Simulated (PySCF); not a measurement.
C2H5BrSi2.
Structure used (PBE0-D3(BJ)/def2-SVP), in Å, numbered top down from 1:
```
atom  x, y, z in Å
Si1    2.4457    0.3380    0.1999
C2     0.6313    0.0906    0.0314
C3    -0.5727   -0.0879   -0.1025
Si4   -2.3622   -0.3709   -0.3387
Br5   -3.4504   -0.0078    1.5648
H6     2.7224    1.7638    0.5348
H7     2.9617   -0.5506    1.2798
H8     3.0989   -0.0111   -1.0942
H9    -2.5954   -1.7829   -0.7402
H10   -2.8877    0.5717   -1.3608
```

The calculation used PBE0-D3(BJ)/def2-SVP geometry optimisation, gas phase (PySCF 2.14.0).

Take the most abundant isotopes and a rigid rotor. 

**Question.** Give the principal moments of inertia and the rotational constants in cm⁻¹.

**Answer.** Ia = 85.35, Ib = 935.54, Ic = 1008.81 u·Å²; 505379 MHz·u·Å²/I gives 5921, 540.2 and 501.0 MHz, that is A = 0.19750, B = 0.01802, C = 0.01671 cm⁻¹.

**Question.** What kind of rotor is it?

**Answer.** A near-prolate asymmetric top: κ = (2 × 540.2 − 5921 − 501.0)/(5921 − 501.0) = -0.99.

**Question.** What does the inertial defect say?

**Answer.** Not planar: Δ = Ic − Ia − Ib = -12.08 u·Å². For a rigid frame Δ = −2 Σ m c², so Σ m c² = 6.04 u·Å² lies off the ab plane, practically all of it from hydrogen. The atom farthest from that plane is 1.25 Å away.

**Question.** Give the other two planar moments, Paa and Pbb, and the rms extents of the mass along the axes.

**Answer.** Paa = Σ m a² = (Ib + Ic − Ia)/2 = 929.50 and Pbb = Σ m b² = (Ia + Ic − Ib)/2 = 79.31 u·Å². With the mass M = 163.91 u, the rms extents √(P/M) along a, b and c are 2.38, 0.70, 0.19 Å.

**Question.** List the rotational levels J(Ka,Kc) to J = 5 (MHz).

**Answer.** Above 0(0,0):
J = 1: 1(0,1) 1041, 1(1,1) 6422, 1(1,0) 6461
J = 2: 2(0,2) 3123, 2(1,2) 8465, 2(1,1) 8583, 2(2,1) 24725, 2(2,0) 24726
J = 3: 3(0,3) 6246, 3(1,3) 11530, 3(1,2) 11765, 3(2,2) 27849, 3(2,1) 27850, 3(3,1) 54851, 3(3,0) 54851
J = 4: 4(0,4) 10408, 4(1,4) 15615, 4(1,3) 16008, 4(2,3) 32013, 4(2,2) 32017, 4(3,2) 59016, 4(3,1) 59016, 4(4,1) 96819, 4(4,0) 96819
J = 5: 5(0,5) 15610, 5(1,5) 20722, 5(1,4) 21311, 5(2,4) 37219, 5(2,3) 37226, 5(3,3) 64223, 5(3,2) 64223, 5(4,2) 102025, 5(4,1) 102025, 5(5,1) 150629, 5(5,0) 150629

**Question.** Which types of transition are allowed, and where do some lines up to J = 5 fall?

**Answer.** The dipole components are |μa| = 1.33 D, |μb| = 0.75 D, |μc| = 0.01 D. The squared components, which scale the intensities, stand as 1.00 : 0.32 : 0.00 (a : b : c). Some lines, for components of 0.1 D or more:

```csv
type,branch,"J(Ka,Kc)",MHz,lower level (cm⁻¹)
a,R,"4(2,3) ← 3(2,2)",4164,0.929
a,R,"4(2,2) ← 3(2,1)",4167,0.929
a,R,"5(1,4) ← 4(1,3)",5303,0.534
b,Q,"3(2,2) ← 3(1,3)",16319,0.385
b,R,"3(2,2) ← 2(1,1)",19266,0.286
b,R,"3(2,1) ← 2(1,2)",19385,0.282
b,R,"5(2,3) ← 4(1,4)",21611,0.521
b,Q,"3(3,0) ← 3(2,1)",27001,0.929
b,R,"5(4,1) ← 4(3,2)",43009,1.969
b,R,"5(5,0) ← 4(4,1)",53810,3.230
```

No PBE0-D3(BJ)/def2-SVP frequencies stand behind this structure, so it isn't proved a minimum. Zero-point vibration and centrifugal distortion are left out. A rigid rotor knows nothing of internal rotation, which can split or shift real lines. Quadrupole hyperfine structure (79Br) is left out.

Run time: the PBE0-D3(BJ)/def2-SVP geometry optimisation behind this (10 atoms in its input) took 91 s of wall time on one thread of Intel Xeon Platinum 8488C, with a peak memory of 0.51 GiB. The host was shared with other jobs, which can slow a run.
